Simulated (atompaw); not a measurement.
# What one change does to a pseudopotential (Ac, PAW (atompaw))

* Element: Ac
* Generator: atompaw 4.2.0.5
* Type: PAW
* Functional: PBE
* Relativity: scalar-relativistic
* Frozen core: [Xe] 4f14 5d10
* Valence charge: 11
* Reference configuration: 5f0 6s2 6p6 6d1 7s0 7p0 (charge +2)
* Partial waves: 6s (bound): rc 2.50 bohr; 7s (bound, empty): rc 3.00 bohr; 6p (bound): rc 2.20 bohr; 7p (bound, empty): rc 3.00 bohr; 6d (bound): rc 3.00 bohr; 6d channel at 3.25 Ry: rc 3.00 bohr; 5f (bound, empty): rc 1.75 bohr; 5f channel at -0.3 Ry: rc 1.75 bohr
* Local potential: bessel scheme, radius 2.60 bohr
* Core correction: smooth core density matched at 1.95 bohr
* Augmentation charge: sinc compensation charge, radius 2.65 bohr; PAW radius 3.00 bohr; waves and projectors: custom rrkj vanderbiltortho

Change: local potential bessel scheme, radius 1.58 bohr.

Cutoffs: the cutoffs (Ry, on a coarse ladder) from which the occupation-weighted sum of valence levels, in a spherical-Bessel basis at the reference potential, stays within 10 and 1 mRy of its value at 400 Ry; they do not see the model core or the augmentation charge, which bear on the density cutoff.

**Question.** What does the change do?

**Answer.** The potential gets neither clearly harder nor softer (15 Ry and 21 Ry → 15 Ry and 21 Ry); the range in which the s phases agree narrows (upper end 1.7 → -0.6); the range in which the p phases agree widens (upper end 0.7 → 4.7); neither file shows a bound ghost.

| quantity | base | changed |
| --- | --- | --- |
| cutoff, loose | 15 Ry | 15 Ry |
| cutoff, tight | 21 Ry | 21 Ry |
| bound ghosts | none | none |
| s: phases at 3.01 bohr within 0.05 rad from the reference energy up to (Ry; the scan ends near 5) | 1.7 | -0.6 |
| p: phases at 3.01 bohr within 0.05 rad from the reference energy up to (Ry; the scan ends near 5) | 0.7 | 4.7 |
| d: phases at 3.01 bohr within 0.05 rad from the reference energy up to (Ry; the scan ends near 5) | to the end of the scan | to the end of the scan |
| f: phases at 3.01 bohr within 0.05 rad from the reference energy up to (Ry; the scan ends near 5) | to the end of the scan | to the end of the scan |
| lowest overlap eigenvalue by channel | s 0.44, p 0.02, d 0.78, f 0.99 | s 0.44, p 0.07, d 0.85, f 0.92 |

Base: The cutoffs count occupied waves only; the empty 5f level needs 40 Ry at the loose tolerance. Changed file: The cutoffs count occupied waves only; the empty 5f level needs 40 Ry at the loose tolerance. The cutoffs see the waves, projectors and local potential, not the compensation charge or the core.

Cost: of two timed runs behind this, the shorter took 7.1 s of wall time and the longer 7.2 s, on one thread (processor not recorded).
